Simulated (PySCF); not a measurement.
HCl4Si2, charge +1, singlet, geometry from GFN2-xTB (a state made from the parent by changing its charge); PBE0/6-31G run with PySCF.

Input for PySCF:
```python
from pyscf import gto, scf, dft, solvent

mol = gto.Mole()
mol.atom = '''
    Cl    1.881440   -2.020073   -0.393520
    Si    1.056413   -0.250167   -0.200565
    Cl    2.300462    1.222811    0.158836
    Si   -1.341391   -0.008769   -0.358511
    Cl   -2.119169   -0.886818    1.246068
    Cl   -1.729820    1.938485   -0.456753
    H    -1.669808   -0.699784   -1.601647
'''
mol.basis = '6-31g'
mol.charge = 1
mol.spin = 0
mol.verbose = 4
mol.build()

mf = dft.RKS(mol)
mf.xc = 'pbe0'
mf.kernel()
mf.analyze()
```

It wrote (shortened):

```
PySCF version 2.14.0

[INPUT] verbose = 4
[INPUT] num. atoms = 7
[INPUT] num. electrons = 96
[INPUT] charge = 1
[INPUT] spin (= nelec alpha-beta = 2S) = 0
[INPUT] symmetry False subgroup None
[INPUT] Mole.unit = angstrom
[INPUT] Symbol           X                Y                Z      unit          X                Y                Z       unit  Magmom
[...]
nuclear repulsion = 674.847570898056
number of shells = 44
number of NR pGTOs = 280
number of NR cGTOs = 80
basis = 6-31g
ecp = {}

******** <class 'pyscf.dft.rks.RKS'> ********
method = RKS
initial guess = minao
damping factor = 0
level_shift factor = 0
DIIS = <class 'pyscf.scf.diis.CDIIS'>
diis_start_cycle = 1
diis_space = 8
diis_damp = 0
SCF conv_tol = 1e-09
SCF conv_tol_grad = None
SCF max_cycles = 50
direct_scf = True
direct_scf_tol = 1e-13
XC library pyscf.dft.libxc version 7.1.2
    S. Lehtola, C. Steigemann, M. J. T. Oliveira, and M. A. L. Marques,  SoftwareX 7, 1–5 (2018)
XC functionals = pbe0
    C. Adamo and V. Barone,  J. Chem. Phys. 110, 6158 (1999)
    M. Ernzerhof and G. E. Scuseria,  J. Chem. Phys. 110, 5029 (1999)
radial grids:
    Treutler-Ahlrichs [JCP 102, 346 (1995); DOI:10.1063/1.469408] (M4) radial grids

becke partition: Becke, JCP 88, 2547 (1988); DOI:10.1063/1.454033
pruning grids: <function nwchem_prune>
grids dens level: 3
symmetrized grids: False
atomic radii adjust function: <function treutler_atomic_radii_adjust>
small_rho_cutoff = 0
Set gradient conv threshold to 3.16228e-05
Initial guess from minao.
tot grids = 123688
init E= -2420.41011388315
[...]
cycle= 1 E= -2418.91529793003  delta_E= 1.49  |g|= 0.608  |ddm|= 3.03
[...]
cycle= 2 E= -2418.68828077934  delta_E= 0.227  |g|= 1.05  |ddm|= 3.22
[...]
cycle= 3 E= -2419.09107207991  delta_E= -0.403  |g|= 0.0549  |ddm|= 1.87
[...]
cycle= 4 E= -2419.09194875995  delta_E= -0.000877  |g|= 0.0279  |ddm|= 0.152
[...]
cycle= 5 E= -2419.0921949577  delta_E= -0.000246  |g|= 0.00894  |ddm|= 0.0613
[...]
cycle= 6 E= -2419.0922220571  delta_E= -2.71e-05  |g|= 0.00212  |ddm|= 0.0178
[...]
cycle= 7 E= -2419.09222367614  delta_E= -1.62e-06  |g|= 0.000418  |ddm|= 0.00451
[...]
cycle= 8 E= -2419.09222374394  delta_E= -6.78e-08  |g|= 4.61e-05  |ddm|= 0.000952
[...]
cycle= 9 E= -2419.09222374501  delta_E= -1.08e-09  |g|= 1.43e-05  |ddm|= 0.000154
[...]
cycle= 10 E= -2419.09222374511  delta_E= -9.28e-11  |g|= 4.02e-06  |ddm|= 3.92e-05
[...]
Extra cycle  E= -2419.09222374511  delta_E= -9.09e-13  |g|= 4.4e-06  |ddm|= 1.75e-05
converged SCF energy = -2419.09222374511
**** SCF Summaries ****
Total Energy =                       -2419.092223745108640
Nuclear Repulsion Energy =             674.847570898055665
One-electron Energy =                -4669.444604453268767
Two-electron Energy =                 1575.504809810104689
Two-electron Coulomb Energy =         1729.781807010592274
DFT Exchange-Correlation Energy =     -154.276997200487472
HOMO-LUMO gap [eV] =                     4.648836165824640
**** MO energy ****
[...]
 ** Mulliken pop on meta-lowdin orthogonal AOs  **
 ** Mulliken pop  **
 ** Mulliken atomic charges  **
charge of    0Cl =      0.00362
charge of    1Si =      0.66300
charge of    2Cl =      0.01245
charge of    3Si =      0.54335
charge of    4Cl =     -0.11738
charge of    5Cl =     -0.12138
charge of    6H =      0.01634

WARN: System has nonzero charge 1; the dipole moment is origin-dependent.
Location of origin: [0. 0. 0.]

Dipole moment(X, Y, Z, Debye):  1.96096, -1.33644, -1.91264
```
